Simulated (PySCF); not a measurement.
## Finite-field polarisability of Cu⁺ (copper, charge +1)

[Ar] 3d10, closed-shell 1S. All numbers are calculated (PySCF 2.14, scalar relativity through the core potential, in aug-cc-pVTZ-PP with ECP10MDF (6s6p5d3f2g, 88 functions)). Frozen: 3s2 3p6. Energy changes in a uniform field (μhartree):

| axis | F (au) | HF | MP2 | CCSD | CCSD(T) |
| --- | --- | --- | --- | --- | --- |
| x | 0.0065 | -101.303 | -138.243 | -122.087 | -130.134 |
| x | 0.013 | -405.557 | -553.848 | -489.082 | -521.433 |

(1) Derive α along x at CCSD(T) from the two fields.

(2) And the mean polarisability at each level?

## Answers

(1) With ΔE = −αF²/2 − γF⁴/24, α = −(16 ΔE(F) − ΔE(2F))/(6F²) = 6.157 bohr³.

(2) HF 4.794, MP2 6.541, CCSD 5.776, CCSD(T) 6.157 bohr³.
